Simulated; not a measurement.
Cf+, configuration [Hg] 5f10 6p5.5 7s1.5 (fractional occupations, a model configuration). Method: non-relativistic Kohn-Sham, r2SCAN, spin-polarised, spherical densities, point nucleus; open shells are filled with parallel spins first (spin-orbit coupling, left out, can overturn this in heavy ions); meta-GGA in the generalised Kohn-Sham scheme; relativity is left out, which matters for an element this heavy; computed with a radial shooting solver on a logarithmic mesh with Libxc functionals.

Normalised radial functions P(r) = r R(r), r in bohr:

r           6p up  5f down    6d up
0.001583   0.0022   0.0000   0.0000
0.002198   0.0041   0.0000   0.0000
0.003027   0.0074   0.0000   0.0001
0.004168   0.0132   0.0000   0.0003
0.005786   0.0235   0.0000   0.0006
0.007968   0.0399   0.0001   0.0016
0.01106    0.0655   0.0002   0.0038
0.01523    0.0997   0.0008   0.0086
0.02098    0.1376   0.0025   0.0187
0.02912    0.1631   0.0078   0.0385
0.0401     0.1436   0.0218   0.0703
0.05567    0.0446   0.0578   0.1121
0.07667   -0.1155   0.1336   0.1405
0.1056    -0.2261   0.2669   0.1145
0.1466    -0.1183   0.4429  -0.0026
0.2018     0.1810   0.5490  -0.1533
0.278      0.3094   0.4225  -0.1826
0.3859    -0.0355  -0.0378   0.0170
0.5314    -0.4464  -0.6328   0.2651
0.7377    -0.2536  -1.0133   0.2461
1.016      0.4280  -0.9737  -0.0953
1.399      0.8798  -0.6889  -0.4872
1.942      0.7699  -0.3761  -0.6714
2.674      0.3930  -0.1616  -0.5980
3.683      0.1195  -0.0511  -0.4016
5.113      0.0211  -0.0108  -0.1979
7.041      0.0017  -0.0015  -0.0602
9.774      0.0000  -0.0001  -0.0086
13.46      0.0000  0.0000  -0.0005

6p up: eigenvalue -31.948 eV, 4 radial nodes at r = 0.0613, 0.168, 0.377, 0.839 bohr, <r> = 1.73 bohr, 90 % of the charge inside 2.50 bohr. 5f down: eigenvalue -18.759 eV, 1 radial node at r = 0.378 bohr, <r> = 1.09 bohr, 90 % of the charge inside 1.73 bohr. 6d up (empty): eigenvalue -9.382 eV, 3 radial nodes at r = 0.146, 0.378, 0.944 bohr, <r> = 2.65 bohr, 90 % of the charge inside 4.13 bohr.

Timing: the run behind this took 0.53 s (wall time) on one thread (processor not recorded).
